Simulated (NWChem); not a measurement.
```csv
,SMILES,formula,geometry optimised at
A,C[O][Pb][NH2],"CH5NOPb, singlet",PBE0/def2-SVP
B,O([Si]N)C,"CH5NOSi, singlet",PBE0/def2-SVP
C,[NH2][Ge][O]C,"CH5GeNO, singlet",PBE0/def2-SVP
D,C[O][Sn][NH2],"CH5NOSn, singlet",PBE0/def2-SVP
```

Problem. Rank by static isotropic polarisability, lowest first, as NWChem gives it at CAM-B3LYP/def2-SVPD; def2 core potentials past Kr. Flexible species stand in one conformer each, which need not be the lowest.

Solution. B (55.6 bohr³), C (57.7 bohr³), D (67.4 bohr³), A (69.7 bohr³)
